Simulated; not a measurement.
Program: an electronic-structure code.

Input file:

```yaml
crystal:
  periodic: [false, false, false]
  atoms:
    - { symbol: Sn, position_ang: [0.130562, 0.021974, 0.010757] }
    - { symbol: H, position_ang: [0.576512, -0.033992, 1.632436] }
    - { symbol: Cl, position_ang: [2.200785, 0.147532, -1.112149] }
    - { symbol: Cl, position_ang: [-0.9276, 1.944811, -0.802568] }
    - { symbol: Cl, position_ang: [-0.767773, -1.920352, -0.947245] }
    - { symbol: "N", position_ang: [-2.260828, -0.175785, 1.311346] }
    - { symbol: H, position_ang: [-2.876705, -0.39731, 0.544191] }
    - { symbol: Si, position_ang: [-2.830983, 1.185501, 2.298454] }
    - { symbol: H, position_ang: [-3.745328, 0.711212, 3.363966] }
    - { symbol: H, position_ang: [-1.657715, 1.820705, 2.931985] }
    - { symbol: H, position_ang: [-3.539575, 2.12778, 1.415936] }
    - { symbol: H, position_ang: [-2.133752, -1.031977, 1.829092] }
basis:
  gaussian: { orbitals: def2-SVP }
hamiltonian:
  xc: hf
neb:
  order_check: false
  images: 7
  f_tol: 0.2
  max_iterations: 8
  final_atoms:
    - { symbol: Sn, position_ang: [-0.59139894, 0.58069425, -0.29467586] }
    - { symbol: H, position_ang: [-0.59296132, -3.08412847, 1.65450781] }
    - { symbol: Cl, position_ang: [1.45746048, 0.98892405, 0.71758334] }
    - { symbol: Cl, position_ang: [-0.9206889, 2.26814104, -1.85414455] }
    - { symbol: Cl, position_ang: [-0.49063896, -1.46288502, -1.39527693] }
    - { symbol: "N", position_ang: [-2.07938412, 0.48833326, 1.01753372] }
    - { symbol: H, position_ang: [-2.52121065, -0.41524564, 1.03990721] }
    - { symbol: Si, position_ang: [-2.72332953, 1.71417506, 2.07839794] }
    - { symbol: H, position_ang: [-2.6758305, 1.27349997, 3.49103049] }
    - { symbol: H, position_ang: [-1.8801964, 2.91677101, 1.90007572] }
    - { symbol: H, position_ang: [-4.12863057, 2.04143354, 1.74640353] }
    - { symbol: H, position_ang: [-0.6855906, -2.90961406, 2.37485857] }
  initial_path: idpp
  optimiser: bfgs
```

Command:

```bash
$ dft run input.yaml --threads 4 --pin off --max-ram 5120MiB --backend cpu --events-out ev --progress --plain --runs-dir out
```

Q: Does this input run?

A: The input was rejected before any iteration.

```
Error: YAML parse error: error: line 39 column 14: unknown variant `bfgs`, expected one of quadratic_models, fire, lbfgs
  --> <input>:39:14
   |
37 |     - { symbol: H, position_ang: [-0.6855906, -2.90961406, 2.37485857] }
38 |   initial_path: idpp
39 |   optimiser: bfgs
   |              ^ unknown variant `bfgs`, expected one of quadratic_models, fire, lbfgs
```

Timing: the run behind this (12 atoms in its input) lasted 0.02 s of wall time on 4 threads of Arm Neoverse V2. The host was shared with other jobs. The program was a development build.
